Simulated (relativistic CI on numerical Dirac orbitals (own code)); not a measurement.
# Electric-dipole transitions in Lr84+

Method of calculation: Dirac-Coulomb-Breit CI, orbitals from a KLI potential per configuration, model QED (radiative potential, 1s self-energy scaled to tabulated hydrogen-like ionisation energies), unscaled Slater integrals (own radial code, finite nucleus).

Configurations in the expansion (outside the closed core [Ne]): 3s2 3p6 3d, 3s2 3p5 3d2, 3s 3p6 3d2, 3s2 3p6 4s, 3s2 3p6 4p, 3s2 3p6 4d, 3s2 3p5 3d 4s, 3s2 3p6 4f, 3s2 3p5 3d 4p, 3s2 3p5 3d 4d, 3s2 3p5 3d 4f, 3s 3p6 3d 4s, 3s2 3p6 5s, 3s2 3p6 5p, 3s 3p6 3d 4p, 3s2 3p6 5d, 3p6 3d2 4p, 3s2 3p6 5f, 3s2 3p6 5g, 3s 3p6 3d 4d, 3p6 3d3, 3p5 3d4, 3p5 3d3 4s, 3p6 3d2 4s, 3p5 3d2 4s2, 3p6 3d2 4d, 3p5 3d3 4d, 3p5 3d2 4s 4d. Double excitations out of closed p, d and f shells are left out; levels of such configurations are missing from the list, as are those of other unlisted configurations, and high levels can miss mixing partners. These lack a partner that the ground configuration has and come out too high: 3s2 3p5 3d 4p, 3s2 3p5 3d 4f.

```csv
λ vac (nm),Lower,Upper,A (s⁻¹),E lower (eV),E upper (eV)
0.20532,3s2 3p6 3d 2D_5/2 [2],3s2 3p5 3d 4d 2F°_7/2 [275],5.87e+14,357.53,6396.15
0.20535,3s2 3p6 3d 2D_3/2 [1],3s2 3p5 3d 4d 2F°_5/2 [161],7.26e+14,0.00,6037.73
0.21390,3s2 3p6 3d 2D_3/2 [1],3s2 3p6 4f 2F°_5/2 [119],8.47e+14,0.00,5796.26
0.21393,3s2 3p5 3d2 4D°_3/2 [3],3s2 3p5 3d 4f 4F_5/2 [195],6.59e+14,395.09,6190.61
0.21400,3s2 3p5 3d2 4F°_5/2 [5],3s2 3p5 3d 4f 4G_7/2 [198],1.08e+15,405.67,6199.23
0.21413,3s2 3p5 3d2 2G°_7/2 [6],3s2 3p5 3d 4f 2H_9/2 [197],1.37e+15,406.67,6196.85
0.21418,3s2 3p5 3d2 4D°_1/2 [4],3s2 3p5 3d 4f 4F_3/2 [196],1.12e+15,403.06,6191.75
0.21419,3s2 3p5 3d2 4G°_9/2 [9],3s2 3p5 3d 4f 2H_11/2 [307],6.70e+14,746.84,6535.28
0.21453,3s2 3p5 3d2 2G°_9/2 [18],3s2 3p5 3d 4f 2H_11/2 [319],9.01e+14,790.32,6569.60
0.21455,3s2 3p5 3d2 2H°_11/2 [12],3s2 3p5 3d 4f 2I_13/2 [310],9.62e+14,762.36,6541.13
0.21508,3s2 3p5 3d2 2P°_3/2 [7],3s2 3p5 3d 4f 2D_5/2 [200],8.13e+14,447.02,6211.49
0.22511,3s2 3p5 3d2 4G°_11/2 [23],3s2 3p5 3d 4f 4H_13/2 [333],9.55e+14,1102.21,6609.88
0.22532,3s2 3p5 3d2 4F°_9/2 [25],3s2 3p5 3d 4f 4G_11/2 [337],1.43e+15,1119.04,6621.63
0.22562,3s2 3p6 3d 2D_5/2 [2],3s2 3p6 4f 2F°_7/2 [120],8.70e+14,357.53,5852.86
0.22588,3s2 3p5 3d2 4G°_9/2 [9],3s2 3p5 3d 4f 2H_11/2 [203],7.34e+14,746.84,6235.67
0.22608,3s2 3p5 3d2 4F°_7/2 [10],3s2 3p5 3d 4f 4F_9/2 [204],6.76e+14,753.71,6237.90
0.22616,3s2 3p5 3d2 4D°_5/2 [8],3s2 3p5 3d 4f 4D_7/2 [202],7.76e+14,742.44,6224.64
0.22630,3s2 3p5 3d2 2H°_11/2 [12],3s2 3p5 3d 4f 2I_13/2 [207],7.43e+14,762.36,6241.11
0.22667,3s2 3p5 3d2 2G°_9/2 [18],3s2 3p5 3d 4f 2H_11/2 [221],6.95e+14,790.32,6260.24
0.54440,3s2 3p6 3d 2D_5/2 [2],3s2 3p5 3d2 2F°_7/2 [43],6.18e+13,357.53,2634.95
```

Terms are leading LS components. Brackets give the number of a level in order of energy, since labels repeat. The list gives strong lines, with weight on those to low levels, without lines whose two gauges differ by over a factor of 2.5, among the lowest 400 of 2719 levels, so that lines to higher ones, which can be the strongest, are missing. Levels whose partners in the same complex of configurations lie outside the list can be far off, and so can their lines. Rates are taken at the computed energies, electric ones in the length gauge.

At this charge energies of transitions that change n are usually good to better than 1 %, and those within a shell (Δn = 0) to a few per cent.

LS names give the leading component of a level, which can be under half, so a name can repeat, a term be missing and a line seem to break the LS rules.

The calculation behind this needed 2.1 s of wall time on one thread of Intel Xeon 6975P-C (Granite Rapids). The host was shared with other jobs, which can slow a run.
